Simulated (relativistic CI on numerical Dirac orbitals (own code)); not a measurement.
## Level scheme of Th3+

Calculated at this level of theory: Dirac-Coulomb-Breit CI, orbitals from a KLI potential per configuration, a model potential for QED, valence Slater integrals scaled by 0.75 (own radial code, finite nucleus).

Configuration list (outside the closed core [Rn]): 5f.

The lowest level is 5f 2F°_5/2, with 100 % of that term; Hund's rules for 5f give 2F° with J = 5/2, in agreement.

| No. | Configuration | Term | J | E (cm⁻¹) | % | Next component (%) | jj configuration (%) |
| --- | --- | --- | --- | --- | --- | --- | --- |
| 1 | 5f | 2F° | 5/2 | 0.0 | 100 |  | 5f5/2 (100) |
| 2 | 5f | 2F° | 7/2 | 3835.4 | 100 |  | 5f7/2 (100) |

Energies count from the lowest computed level; ° marks odd parity. Filled j subshells are mostly left out of the jj labels.

The mean weight of the leading LS term, summed over parents, in these 2 levels is 100 %, and that of the leading jj configuration (from the same eigenvectors) 100 %.

One configuration and one scale for all Slater integrals: terms of lower spin can come out thousands of cm⁻¹ low, and their order can be wrong. 1 of the 1 excited levels that our extract of the measured tables holds in this range could be paired (the sources list more); they are missed by 490 cm⁻¹ on average and 490 at most, and levels without a partner can miss by more.

The run behind this needed 0.13 s of wall time on one thread (processor not recorded).
